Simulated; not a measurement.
Reactions of `BC=CO[SiH3]`.

Computed with an electronic-structure code on PBE0-D4/def2-TZVP structures; ΔE is electronic, products minus reactants. CCSD(T)/CBS adds triple-zeta CCSD(T) − MP2 to the extrapolated MP2 energy (def2 sets, frozen cores). This one scheme is used for every species. Double bonds are as drawn, so ΔE can hold a change between cis and trans. def2 core potentials past Kr. For Br, Ga, Ge, In outer-core shells are correlated without core-valence functions, which leaves a few kJ/mol of doubt a bond. Scalar relativity is left out up to krypton. One conformer a species, not always the lowest.

```json
{"reaction": "`B/C=C/O[SiH3]` + `[OH][In]([F])[SH]` → `[F][In]([SH])[O][SiH3]` + `B/C=C/O`", "CCSD(T)/CBS(def2) (kJ/mol)": "-28"}
{"reaction": "`B/C=C/O[SiH3]` + `C[Si](O)(O)Br` → `C[Si](O)(Br)O[SiH3]` + `B/C=C/O`", "CCSD(T)/CBS(def2) (kJ/mol)": "?"}
{"reaction": "`B/C=C/O[SiH3]` + `[OH][Ga]([Cl])[Cl]` → `[SiH3][O][Ga]([Cl])[Cl]` + `B/C=C/O`", "CCSD(T)/CBS(def2) (kJ/mol)": "-25"}
{"reaction": "`B/C=C/O[SiH3]` + `[OH][GeH]` → `[SiH3][O][GeH]` + `B/C=C/O`", "CCSD(T)/CBS(def2) (kJ/mol)": "-20"}
{"reaction": "`B/C=C/O[SiH3]` + `C[SiH2]BS` → `BB[SiH2]C` + `[SiH3]O/C=C\\S`", "CCSD(T)/CBS(def2) (kJ/mol)": "185"}
{"reaction": "`B/C=C/O[SiH3]` + `C=NCO` → `C=NCO[SiH3]` + `B/C=C/O`", "CCSD(T)/CBS(def2) (kJ/mol)": "?"}
{"reaction": "`B/C=C/O[SiH3]` + `BCCBr` → `BCCB` + `[SiH3]O/C=C\\Br`", "CCSD(T)/CBS(def2) (kJ/mol)": "47"}
```

**Question.** Fill in the missing values. (Estimate.)

**Answer.** Computed: `B/C=C/O[SiH3]` + `C[Si](O)(O)Br` → `C[Si](O)(Br)O[SiH3]` + `B/C=C/O`: -33.7 kJ/mol; `B/C=C/O[SiH3]` + `C=NCO` → `C=NCO[SiH3]` + `B/C=C/O`: -17.2 kJ/mol.

Largest T1 diagnostic: 0.016, for `[OH][In]([F])[SH]`.

Wall times of runs on species here (4 to 13 atoms): PBE0-D4/def2-TZVP relaxation (18 runs), 7.5 s to 1.8 min each on 2 to 4 threads, plus one NVIDIA H100 GPU for 2 of the runs; PBE0-D4/def2-TZVP vibrational analysis (10 runs), 14 s to 4.4 min each on 2 to 4 threads, plus one NVIDIA H100 GPU for one of the runs. They ran on various AMD EPYC, Arm Neoverse and Intel Xeon processors (where recorded). Some hosts and some GPUs were shared with other jobs. The program was a development build.
